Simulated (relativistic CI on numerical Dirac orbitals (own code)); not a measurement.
Hs XXXV: q coefficients and field-shift factors

Calculated at this level of theory: Dirac-Coulomb-Breit CI, separate exchange-only KLI orbitals for each configuration, derivatives by finite differences, unscaled Slater integrals, QED left out (own radial code, finite nucleus).

Configurations in the expansion (outside the closed core [Kr] 4d10 4f14): 5s2 5p6 5d6, 5s2 5p6 5d5 5f, 5s2 5p4 5d8, 5s2 5p6 5d5 6s, 5s 5p6 5d7, 5s2 5p6 5d4 6s2, 5p6 5d8, 5s 5p6 5d6 6s. Levels of other configurations are missing.

With x = (α/α₀)² − 1 an excitation energy changes as ω = ω₀ + qx; K = 2q/ω₀ is the relative enhancement. Terms are leading LS components, so labels can repeat. The field-shift factor is F = δν/δ⟨r²⟩ for the transition from the lowest level.

Lowest level 5s2 5p6 5d6 3F_4.

```
           Level  ω₀ (cm⁻¹)  q (cm⁻¹)  F (GHz/fm²)
5s2 5p6 5d6 3P_2      17486      1816        -3.03
5s2 5p6 5d6 3P_0      62852      8651         5.58
5s2 5p6 5d6 5D_3     226398    252200         73.2
5s2 5p6 5d6 5D_4     230662    247700         73.5
5s2 5p6 5d6 5D_1     236986    252200         74.3
5s2 5p6 5d6 3G_5     254276    247600         74.1
5s2 5p6 5d6 3H_6     257250    247200         74.4
5s2 5p6 5d6 3F_2     267154    250000           69
5s2 5p6 5d6 3D_3     272500    249900         76.3
5s2 5p6 5d6 3P_0     291880    246800         77.1
5s2 5p6 5d6 3P_1     304802    252700         76.9
5s2 5p6 5d6 3D_2     308431    256300         78.9
5s2 5p6 5d6 1G_4     308553    252300         77.3
```

At this charge energies of transitions that change n are usually good to better than 1 %, and those within a shell (Δn = 0) to a few per cent. Terms inside the open d or f shell come out 10 to 20 % too wide with unscaled integrals.

Task: Which transition from the lowest level has the largest |K|?

Result: 5s2 5p6 5d6 5D_3 at 226398 cm⁻¹, K = 2.23.
